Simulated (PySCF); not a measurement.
# A survey of 33S NMR shifts

[PySCF 2.14: geometry from GFN2-xTB; GIAO PBE0/pcSseg-1 shieldings; non-relativistic Hamiltonian; a single conformation; in vacuum; averaged over atoms made equivalent by symmetry, fast rotation or ring inversion]

Shieldings were converted by a linear fit to measured shifts: 33S: δ = 158.28 − 0.937σ (rms 33.3 ppm, 20 shifts vs sulfate, solution or neat liquid). Occasional misses reach two or three times the rms, and more in compound classes unlike the fitted ones.

Problem. Give the 33S shifts of `CSS/C=C\[SiH2]C#N`, `Cc1ccc(C(=O)F)s1`, `CSS/C=C/[SiH2]C#N`, `[SiH3]CSc1ccsn1`.

Solution. 
```json
{"compound": "[CH3:1][S:2][S:3]/[CH:4]=[CH:5]\\[SiH2:6][C:7]#[N:8]", "environment": "S3: disulfide sulfur", "δ (ppm)": "-205"}
{"compound": "[CH3:1][S:2][S:3]/[CH:4]=[CH:5]\\[SiH2:6][C:7]#[N:8]", "environment": "S2: disulfide sulfur", "δ (ppm)": "-262"}
{"compound": "Cc1ccc(C(=O)F)s1", "environment": "aromatic ring sulfur", "δ (ppm)": "-69"}
{"compound": "[CH3:1][S:2][S:3]/[CH:4]=[CH:5]/[SiH2:6][C:7]#[N:8]", "environment": "S3: disulfide sulfur", "δ (ppm)": "-171"}
{"compound": "[CH3:1][S:2][S:3]/[CH:4]=[CH:5]/[SiH2:6][C:7]#[N:8]", "environment": "S2: disulfide sulfur", "δ (ppm)": "-258"}
{"compound": "[SiH3:1][CH2:2][S:3][c:4]1[cH:5][cH:6][s:7][n:8]1", "environment": "S7: aromatic ring sulfur", "δ (ppm)": "60"}
{"compound": "[SiH3:1][CH2:2][S:3][c:4]1[cH:5][cH:6][s:7][n:8]1", "environment": "S3: sulfide sulfur", "δ (ppm)": "-259"}
```

Problem. Match the shifts -72, -213, -539 ppm to `Cc1cscc(F)c1=O`, `C[P@H](=S)c1ccccc1P`, `Cc1csc(C(=O)F)c1`.

Solution. -72: Cc1csc(C(=O)F)c1 (aromatic ring sulfur); -213: Cc1cscc(F)c1=O (ring sulfur); -539: C[P@H](=S)c1ccccc1P (sulfur bonded to P).

Cost: 7 timed runs behind this (PBE0/pcSseg-1 NMR shielding; inputs of 14 to 20 atoms) needed 26 s to 2.1 min of wall time each (median 56 s), on one thread of Arm Neoverse V1 or Intel Xeon at 2.5 GHz (where recorded). Some hosts were shared with other jobs, which can slow a run.
